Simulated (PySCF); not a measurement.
# Mayer bond orders and bond lengths

Species: C6H11NSi2.
Numbering: `[SiH3:1][NH:2][SiH2:3][c:4]1[cH:5][cH:6][cH:7][cH:8][cH:9]1` (hydrogens: H10, H11, H12 on Si1; H13 on N2; H14, H15 on Si3; H16 on C5; H17 on C6; H18 on C7; H19 on C8; H20 on C9)

Geometry (GFN2-xTB, Å), atoms numbered from 1 in this order:
```
atom  x, y, z in Å
Si1    3.671   -1.105   -0.651
N2     2.005   -0.634   -0.611
Si3    1.294    0.679    0.263
C4    -0.575    0.470    0.133
C5    -1.409    1.575    0.009
C6    -2.783    1.434   -0.066
C7    -3.352    0.173   -0.014
C8    -2.539   -0.941    0.115
C9    -1.166   -0.788    0.188
H10    4.079   -1.412    0.719
H11    3.725   -2.283   -1.517
H12    4.514   -0.030   -1.185
H13    1.428   -1.026   -1.337
H14    1.751    0.576    1.653
H15    1.679    1.984   -0.293
H16   -0.972    2.563   -0.029
H17   -3.413    2.307   -0.165
H18   -4.425    0.058   -0.076
H19   -2.977   -1.928    0.159
H20   -0.538   -1.662    0.293
```

Bond orders from the PBE0/pcSseg-1 density (PySCF). Geometry: GFN2-xTB, one conformer, isolated molecule.

(1) How far do the computed orders between heavy atoms stray from the drawn ones?

(2) Give the Mayer order of every bond, beside its length.

## Answers

(1) The largest departure is 0.130, at Si3–C4 (drawn single, 0.870), counting aromatic bonds as 1.5. Drawn single, order below 0.88: Si3–C4 (0.870). The bonds drawn aromatic range from 1.40 to 1.45.

(2) 
```
   bond  drawn as  length (Å)  Mayer order
 Si1–N2    single       1.731        0.964
 N2–Si3    single       1.731        0.942
 Si3–C4    single       1.885        0.870
  C4–C5  aromatic       1.390        1.423
  C5–C6  aromatic       1.383        1.443
  C6–C7  aromatic       1.385        1.430
  C7–C8  aromatic       1.385        1.425
  C8–C9  aromatic       1.383        1.446
  C9–C4  aromatic       1.392        1.403
Si1–H10    single       1.462        0.934
Si1–H11    single       1.464        0.946
Si1–H12    single       1.467        0.915
 N2–H13    single       1.007        0.920
Si3–H14    single       1.466        0.932
Si3–H15    single       1.471        0.904
 C5–H16    single       1.081        0.971
 C6–H17    single       1.081        0.966
 C7–H18    single       1.081        0.968
 C8–H19    single       1.081        0.966
 C9–H20    single       1.081        0.968
```

Bonds between the same two heavy elements. N–Si: lowest N2–Si3 (0.942, 1.731 Å), highest Si1–N2 (0.964, 1.731 Å). C–C: lowest C9–C4 (1.403, 1.392 Å), highest C8–C9 and C5–C6 (1.446, 1.383 Å). Bonds named together lie within 0.004.

Problem. Sum the orders of all bonds at each heavy atom with more than one neighbour and set the sums beside the valence in the SMILES.

Solution. Si1 3.759 (drawn 4), N2 2.826 (drawn 3), Si3 3.648 (drawn 4), C4 3.696 (drawn 4), C5 3.837 (drawn 4), C6 3.839 (drawn 4), C7 3.823 (drawn 4), C8 3.837 (drawn 4), C9 3.817 (drawn 4). Orders between atoms that aren't bonded are not in these sums.

The Mayer order sums products of elements of PS (density times overlap matrix) between the two atoms' basis functions, so it depends on the basis set.

The PBE0/pcSseg-1 NMR shielding run behind this (20 atoms in its input) took 48 s of wall time on one thread of Arm Neoverse V2, with a peak memory of 0.93 GiB. The host was shared with other jobs, which can slow a run.
